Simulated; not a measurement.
Reactions of C₂H₇AlSn (`C=[C]([AlH2])[SnH3]`).

Program: an electronic-structure code. Geometries: PBE0-D4/def2-TZVP. ΔE: electronic, gas phase. CCSD(T)/CBS is the MP2 limit (def2-TZVPP, def2-QZVPP) plus CCSD(T) − MP2 in def2-TZVPP, frozen cores. This one scheme is used for every species. Double bonds are as drawn, so ΔE can hold a change between cis and trans. Functionals use def2-TZVPP. B3LYP here is the variant with VWN-RPA as its local correlation; programs differ in this. def2 core potentials past Kr. For Sn outer-core shells are correlated without core-valence functions, which leaves a few kJ/mol of doubt a bond. Each species was taken in one conformer, which may not be the lowest.

```csv
reaction,B2PLYP (kJ/mol),PBE0-D4 (kJ/mol),MP2/CBS(def2) (kJ/mol),B3LYP-D4 (kJ/mol),CCSD(T)/CBS(def2) (kJ/mol)
`C=[C]([AlH2])[SnH3]` + `CCO` → `CC[O][SnH3]` + `C=[CH][AlH2]`,-32,-22,-25,-32,-28
`C=[C]([AlH2])[SnH3]` + `CCN` → `CC[NH][SnH3]` + `C=[CH][AlH2]`,-4,2,0,-3,-2
`C=[C]([AlH2])[SnH3]` + `O[SiH3]` → `[SiH3][O][SnH3]` + `C=[CH][AlH2]`,-51,-42,-42,-51,-46
`C=[C]([AlH2])[SnH3]` + `O[SiH](O)O` → `O[SiH](O)[O][AlH2]` + `C=[CH][SnH3]`,-153,-140,-146,-151,-147
`C=[C]([AlH2])[SnH3]` + H₂ → `C=[CH][AlH2]` + `[SnH4]`,-39,-36,-14,-36,-25
`C=[C]([AlH2])[SnH3]` + `Cl[SiH](Cl)Cl` → `Cl[Si](Cl)(Cl)[SnH3]` + `C=[CH][AlH2]`,-37,-48,-33,-45,-36
`C=[C]([AlH2])[SnH3]` + `BB[SiH2]F` → `F[SiH2][BH][SnH3]` + `B[C](=C)[AlH2]`,-17,-14,-18,-13,-18
`C=[C]([AlH2])[SnH3]` + `C/C=C/N` → `C/C=C\[NH][AlH2]` + `C=[CH][SnH3]`,-94,-87,-91,-93,-91
`C=[C]([AlH2])[SnH3]` + BH₃ → `B[C](=C)[SnH3]` + `[AlH3]`,-15,-18,-10,-16,-12
`C=[C]([AlH2])[SnH3]` + `O=CN[SiH3]` → `O=C[N]([AlH2])[SiH3]` + `C=[CH][SnH3]`,-78,-73,-78,-77,-78
```

Largest T1 diagnostic: 0.015, for `O=C[N]([AlH2])[SiH3]`.

Wall times of runs on species here (2 to 13 atoms): PBE0-D4/def2-TZVPP single point (25 runs), 0.05 to 12 s each on 2 to 4 threads; CCSD(T)/def2-QZVPP single point (5 runs), 0.15 to 7.5 s each on 2 threads, plus one NVIDIA H100 GPU for 2 of the runs; PBE0-D4/def2-TZVP relaxation (25 runs), 0.15 to 60 s each on 2 to 4 threads; PBE0-D4/def2-TZVP vibrational analysis (20 runs), 0.15 s to 6.9 min each on 2 to 4 threads. They ran on various AMD EPYC, Arm Neoverse and Intel Xeon processors (where recorded). Some hosts and some GPUs were shared, and the program was a development build.
